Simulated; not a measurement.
Values are calculated unless marked as measured or tabulated.
Problem. Valence configurations of the plutonium ion Pu2+ (all share [Rn]). Level of theory: scalar-relativistic Kohn-Sham, SCAN, spin-polarised, spherical densities, finite nucleus; open shells are filled with parallel spins first (spin-orbit coupling, left out, can overturn this in heavy ions); meta-GGA in the generalised Kohn-Sham scheme; Fermi nuclear charge, rms radius 5.8948 fm (a radial shooting solver on a logarithmic mesh with Libxc functionals). Order these by energy: 5f4 6d1 7p1; 5f6; 5f4.5 6d0.5 7s1; 5f5 6d1; 5f4 7p2; 5f5 7p1; 5f4 6d1 7s1.

Solution. From the lowest, in eV above it: 5f6 0.000; 5f5 6d1 3.652; 5f4.5 6d0.5 7s1 5.765; 5f5 7p1 8.665; 5f4 6d1 7s1 9.048; 5f4 6d1 7p1 15.343; 5f4 7p2 21.751. NIST lists [Rn] 5f6 as the ground configuration; this level of theory agrees among the configurations tried. The energies are those of spherical high-spin densities, not of single terms. No valid solution was reached for [Rn] 5f5.5 7s0.5; [Rn] 5f4 7s2; [Rn] 5f5 7s1.

Time and hardware: 10 timed runs behind this (3 unconverged or failed) lasted 0.31 to 0.45 s of wall time each (median 0.39 s), on one thread (processor not recorded).
